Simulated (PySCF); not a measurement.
Gas-phase reaction: 2 InCl + 2 H2 + N2H2 + 2 Cl2 → 2 InCl3.NH3

Method: PySCF energies plus ideal-gas RRHO corrections (1 bar). † marks an energy on the PBE0/def2-TZVP geometry and frequencies; other levels use their own. MP2 freezes the core. All species are closed-shell singlets. B3LYP is the form with VWN-RPA correlation. In: scalar-relativistic def2 core potential, no spin-orbit coupling. Adducts (InCl3.NH3) have no counterpoise correction, and HF, PBE, BLYP, B3LYP and PBE0 lack dispersion. InCl3.NH3: computed as isolated molecules; such fragments, hydroxides, amides, oligomers or adducts are transient or little studied in the gas. MP2 isn't extrapolated to the basis-set limit; its ΔH°(298 K) is -1279.8 kJ in def2-SVP and -1179.4 kJ in def2-TZVPP. The harmonic model lacks anharmonicity and excited electronic states, which grow with temperature; levels with a mode under 35 cm⁻¹ are left out. Soft modes under 120 cm⁻¹ make the harmonic entropy rough for InCl3.NH3.

```tsv
level	ΔE electronic, kJ	ΔH°(298 K), kJ	ΔS°(298 K), J/K	ΔG°(600 K), kJ
B3LYP/def2-TZVP†	-1067	-998	-604	-637
BLYP/def2-TZVP†	-965	-896	-604	-535
M06-2X/def2-TZVP†	-1236	-1168	-604	-806
MP2/def2-SVP†	-1349	-1280	-604	-919
MP2/def2-TZVPP†	-1248	-1179	-604	-818
PBE0/def2-TZVP	-1175	-1106	-604	-745
r2SCAN/def2-TZVP†	-1211	-1142	-604	-781
ωB97X-V/def2-TZVP†	-1226	-1157	-604	-796
```
ΔH° is lowest at MP2/def2-SVP† and highest at BLYP/def2-TZVP†. No reference value is set beside these.
